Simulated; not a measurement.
Reaction (substitution at a C–S bond): `CS[Si](O)(O)F` + `C[O][Ga]([OH])[O]C` → `C[O][Ga]([O]C)[O]C` + `O[Si](O)(F)S`

Program: an electronic-structure code. Geometries: PBE0-D4/def2-TZVP. ΔE: electronic, gas phase. CCSD(T)/CBS is the MP2 limit (def2-TZVPP, def2-QZVPP) plus CCSD(T) − MP2 in def2-TZVPP, frozen cores. DFT in def2-TZVPP. B3LYP here is the variant with VWN-RPA as its local correlation; programs differ in this. For Ga outer-core shells are correlated without core-valence functions, which leaves a few kJ/mol of doubt a bond. Scalar relativity is left out up to krypton. One conformer a species, not always the lowest.

Problem. Is it downhill or uphill in electronic energy at CCSD(T)/CBS, and by how much? (Best estimate.)

Solution. The program gave: Uphill: ΔE = +51.6 kJ/mol.

Problem. What do these levels give: PBE0-D4, ωB97M-V, r2SCAN, B3LYP, MP2/def2-TZVPP, HF/def2-QZVPP? (Best estimate.)

Solution. Computed: PBE0-D4 50.8, ωB97M-V 49.5, r2SCAN 49.3, B3LYP 43.8, MP2/def2-TZVPP 53.5, HF/def2-QZVPP 37.9 kJ/mol.

Largest T1 diagnostic among the species: 0.014.

In def2-TZVPP, CCSD(T) changes the Hartree–Fock value by +8.5 kJ/mol (the triples alone add +1.6 kJ/mol) and MP2 changes it by +15.6 kJ/mol.

Wall-clock times of runs on species here: PBE0-D4/def2-TZVP vibrational analysis (3 runs), 75 s to 3.8 min each. They ran on 2 to 4 threads of AMD EPYC 7R13 or Arm Neoverse V2, plus one NVIDIA H100 GPU for one of the runs. Shared hosts and GPUs; development build.
